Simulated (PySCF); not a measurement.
C5H6O2, SMILES O=CCC1=COC1.

Coordinates come from a PBE-D3(BJ)/def2-SVP optimisation. The structure was generated by enumeration, and PubChem lists no compound with its InChIKey, so it may never have been made. Other conformers were not sampled.

All values below come from PBE-D3(BJ)/def2-SVP (PySCF 2.14.0).

Harmonic, unscaled wavenumbers; measured fundamentals usually lie a few per cent lower.

```tsv
mode	ν (cm⁻¹)	IR (km/mol)	moving atoms (share of kinetic energy)
1	42	3.4	O 67 %, C 25 %, H 8 %
2	65	2.7	C 54 %, H 26 %, O 20 %
3	165	1.9	C 52 %, H 31 %, O 17 %
4	302	1.7	C 61 %, H 31 %, O 9 %
5	369	4.3	C 55 %, O 24 %, H 21 %
6	441	28.9	H 53 %, C 36 %, O 11 %
7	472	22.8	C 35 %, H 34 %, O 31 %
8	672	0.2	C 60 %, H 30 %, O 10 %
9	823	1.5	H 46 %, C 45 %, O 9 %
10	830	7.3	H 59 %, C 39 %
11	879	32.5	O 50 %, C 35 %, H 15 %
12	930	13.5	C 53 %, H 38 %, O 9 %
13	956	14.5	H 64 %, C 34 %
14	968	47.3	C 52 %, H 36 %, O 13 %
15	1023	7.8	C 63 %, H 34 %
16	1051	65.0	C 55 %, H 31 %, O 14 %
17	1071	3.0	H 86 %, C 9 %
18	1117	21.1	H 63 %, C 35 %
19	1181	7.6	H 79 %, C 17 %
20	1209	6.3	H 66 %, C 31 %
21	1268	2.1	C 65 %, H 33 %
22	1289	38.5	C 48 %, H 36 %, O 16 %
23	1355	4.2	H 85 %
24	1370	8.3	H 88 %, C 12 %
25	1403	4.0	H 87 %, C 12 %
26	1663	5.9	C 94 %
27	1793	230.2	C 60 %, O 38 %
28	2776	119.2	H 92 %
29	2971	13.7	H 95 %
30	2994	16.5	H 95 %
31	3042	7.5	H 90 %, C 10 %
32	3065	7.8	H 90 %, C 10 %
33	3146	4.6	H 91 %, C 9 %
```
